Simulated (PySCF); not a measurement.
Intended: methylsilane (CH$_{6}$Si), singlet, at a GFN2-xTB geometry, PySCF with CCSD/STO-3G.

The PySCF input:
```python
from pyscf import gto, scf, cc

mol = gto.M(
    atom='''
C    -0.01298196    0.00392095   -1.25022897
Si    0.00669850   -0.00202315    0.64510011
H    -0.01147190   -1.00712268   -1.64830101
H    -0.89650587    0.50641306   -1.63436438
H     0.85673226    0.51618733   -1.65253877
H     0.00413621    1.37681588    1.13946736
H    -1.17977102   -0.70041180    1.14524608
H     1.21099302   -0.68708334    1.12046299
''',
    basis='sto-3g',
    verbose=5,
)

mf = scf.RHF(mol)
mf.max_cycle = 3
mf.kernel()

mycc = cc.CCSD(mf)
mycc.kernel()
print('E(CCSD) = %.10f' % mycc.e_tot)
```

Output, abridged:

```
E1 = -577.2634432642126  E2 = 187.99484575731523  Ecoul = 215.82212872399236  Exc = -27.82728296667713
cycle= 1 E= -326.500471892555  delta_E= -0.398  |g|= 0.131  |ddm|= 2.82
  HOMO = -0.379715435229524  LUMO = 0.525386280268568  gap/eV = 24.62907
  mo_energy =
[-67.98335587 -10.95575921  -5.96152504  -3.98555049  -3.98555049
  -3.98513091  -0.89192989  -0.66580861  -0.51156356  -0.51156356
  -0.41129697  -0.41129697  -0.37971544   0.52538628   0.55079752
   0.55533869   0.55533869   0.7525013    0.7525013    0.77414397]
E1 = -577.1558591454389  E2 = 187.87987909224998  Ecoul = 215.6980420336958  Exc = -27.81816294144582
cycle= 2 E= -326.507854438847  delta_E= -0.00738  |g|= 0.0301  |ddm|= 0.236
  HOMO = -0.392493459450335  LUMO = 0.520294022937732  gap/eV = 24.83821
  mo_energy =
[-67.9731714  -11.0029215   -5.95542646  -3.98064524  -3.98064524
  -3.98044182  -0.9004739   -0.6668927   -0.52228133  -0.52228133
  -0.41419356  -0.41419356  -0.39249346   0.52029402   0.54985989
   0.55387782   0.55387782   0.7408071    0.7408071    0.76657491]
E1 = -577.1917673810535  E2 = 187.91534152980196  Ecoul = 215.7354934482423  Exc = -27.82015191844033
cycle= 3 E= -326.508300236909  delta_E= -0.000446  |g|= 0.00721  |ddm|= 0.0636
SCF not converged.
SCF energy = -326.508300236909

******** <class 'pyscf.cc.ccsd.CCSD'> ********
CC2 = 0
CCSD nocc = 13, nmo = 20
max_cycle = 50
direct = 0
conv_tol = 1e-07
conv_tol_normt = 1e-05
diis_space = 6
diis_start_cycle = 0
diis_start_energy_diff = 1e+09
E1 = -577.1917673810535  E2 = 187.91534152980196  Ecoul = 215.7354934482423  Exc = -27.82015191844033
Init t2, MP2 energy = -326.607658802899  E_corr(MP2) -0.0993585659896496
Init E_corr(CCSD) = -0.0993752198736627
cycle = 1  E_corr(CCSD) = -0.123694305323284  dE = -0.0243190854  norm(t1,t2) = 0.0475368
cycle = 2  E_corr(CCSD) = -0.131739736808572  dE = -0.00804543149  norm(t1,t2) = 0.0173638
cycle = 3  E_corr(CCSD) = -0.136402081684498  dE = -0.00466234488  norm(t1,t2) = 0.00678756
cycle = 4  E_corr(CCSD) = -0.136506380043365  dE = -0.000104298359  norm(t1,t2) = 0.000814883
cycle = 5  E_corr(CCSD) = -0.136502188966703  dE = 4.19107666e-06  norm(t1,t2) = 0.00014183
cycle = 6  E_corr(CCSD) = -0.136504029946053  dE = -1.84097935e-06  norm(t1,t2) = 3.25628e-05
cycle = 7  E_corr(CCSD) = -0.136504342668802  dE = -3.12722749e-07  norm(t1,t2) = 8.38577e-06
cycle = 8  E_corr(CCSD) = -0.136504250221247  dE = 9.24475551e-08  norm(t1,t2) = 2.08134e-06
CCSD converged
E(CCSD) = -326.6448044871307  E_corr = -0.1365042502212468
E(CCSD) = -326.6448044871
```

Problem. Find the mistake and give the fix.

Solution. max_cycle is too small for the SCF. The run doesn't converge: `SCF not converged.`. Mend: leave the default of 50.
```diff
 mf = scf.RHF(mol)
-mf.max_cycle = 3
 mf.kernel()
```
The mended run converges to -326.64481 Eh.
